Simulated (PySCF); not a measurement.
NICS in isomers of C9H12N2.

Definitions: NICS(0) = −σiso at the ring centroid; NICS(1) = −σiso and NICS(1)zz = −σzz at ±1 Å along the ring normal z. Level: GIAO PBE0/pcSseg-1 (PySCF, non-relativistic, gas phase) on the GFN2-xTB geometries, one conformer each. Atom numbers follow the mapped SMILES.

Problem. Order these rings by mean NICS(1)zz, lowest (most negative) first (ppm).
A. ring C1–C2–C3–N7–N11 in `[cH:1]1[cH:2][c:3]([CH:4]2[CH2:5][CH2:6]2)[n:7]([CH:8]2[CH2:9][CH2:10]2)[n:11]1`
B. ring C2–C3–C4–N5–N6–C7 in `[CH3:1][c:2]1[cH:3][cH:4][n:5][n:6][c:7]1[CH:8]1[CH2:9][CH2:10][CH2:11]1`
C. ring C3–C4–C5–N6–N7–C8 in `[CH2:1]=[CH:2][c:3]1[cH:4][cH:5][n:6][n:7][c:8]1[CH:9]([CH3:10])[CH3:11]`
D. ring C2–C3–C4–C7–C11 in `[CH3:1][C:2]1=[CH:3][C@H:4]([C:5]#[N:6])[C:7]([N:8]([CH3:9])[CH3:10])=[CH:11]1`

Solution. A (-28.7), B (-27.3), C (-26.2), D (-4.5).

```csv
SMILES,ring,NICS(0),NICS(1),NICS(1)zz,HOMA,rms pucker (Å),ring atoms with four or more neighbours
c1cc(C2CC2)n(C2CC2)n1,5-membered ring with 2 N; formal bonds all aromatic,-12.7,-11.8,-28.7,0.96,0.00,0
Cc1ccnnc1C1CCC1,6-membered ring with 2 N; formal bonds all aromatic,-5.5,-11.4,-27.3,0.96,0.00,0
C=Cc1ccnnc1C(C)C,6-membered ring with 2 N; formal bonds all aromatic,-5.4,-11.1,-26.2,0.96,0.01,0
CC1=C[C@H](C#N)C(N(C)C)=C1,"5-membered carbocycle; formal bonds 2 double, 3 single",-2.2,-3.9,-4.5,–,0.01,1
```

NICS(0) gives the same order. The isotropic NICS(1) gives the same order. HOMA uses Krygowski's 1993 parameters; it is left out where a ring has a four-coordinate atom, a triple bond, no multiple bond or a kind of bond without parameters. NICS(1) and NICS(1)zz are means over the two faces.

Run times: 4 timed runs behind this (PBE0/pcSseg-1 NMR shielding; inputs of 23 atoms) took 60 s to 3.4 min of wall time each, on one thread of Arm Neoverse V1 or Arm Neoverse V2 (where recorded). Some hosts were shared, so the times are rough.
